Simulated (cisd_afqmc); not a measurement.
Input (AFQMC/CISD/cc-pV(T+d)Z; cisd_afqmc is a phaseless AFQMC code with CISD trial states that reads the integrals written by the unnamed code): A basis named .json is the Basis Set Exchange file of that set.

Unnamed-code input:
```python
import cisd_afqmc

open("ham.yaml", "w").write("""\
crystal:
  periodic: [false, false, false]
  atoms:
    - {symbol: Si, position_ang: [-0.70041252, -0.53411170, 0.48342812]}
    - {symbol: P, position_ang: [0.86532091, 0.65986545, -0.59724869]}
    - {symbol: H, position_ang: [-0.50736764, -0.41625921, 1.95953760]}
    - {symbol: H, position_ang: [-2.06198327, -0.03051879, 0.13332240]}
    - {symbol: H, position_ang: [-0.60468741, -1.97363993, 0.09787664]}
basis:
  gaussian:
    orbitals: cc-pV_T+d_Z.json
magnetization: {spin_polarized: true, initial_magnetization: 2}
correlation: {method: ccsd, electrons: outside_noble_gas, hamiltonian_folder: ham}
""")
rep = cisd_afqmc.dft("ham.yaml")
e_ccsd = rep["correlation"]["coupled_cluster"]["energy"]["hartree"]
out = cisd_afqmc.run("ham", e_ccsd, trial="CISD", walkers=1000, populations=1, threads=12, dt=0.005, steps=40, early=24, settle=10, least=100,
    cut=5e-5, rank_cut=2e-4, target=0.0004, seconds=1000, seed=4, memory=62639, gpu=True)
```

Output:

```
orbitals 110, occupied [7, 5], factors 557 of 703, rank of the doubles 406 of 1246
E(HF) = -631.420474
E(CCSD) on the cut factors = -631.691454, shift to the whole factors -0.000012
Energy of the trial state on the determinant = -631.691398
  tau behind 7.2 of longer steps, mean of the populations' last blocks
   2.0  -631.70310
   4.0  -631.70320
   6.0  -631.70386
   8.0  -631.70339
  10.0  -631.70349
  12.0  -631.70330
  14.0  -631.70344
  16.0  -631.70453
  18.0  -631.70379
  20.0  -631.70220
  22.0  -631.70342
blocks 99 (1 outliers left out), error by blocks joined: 1: 0.00008, 2: 0.00011, 4: 0.00011, 8: 0.00010
E(AFQMC/CISD) = -631.70356 +/- 0.00011
```
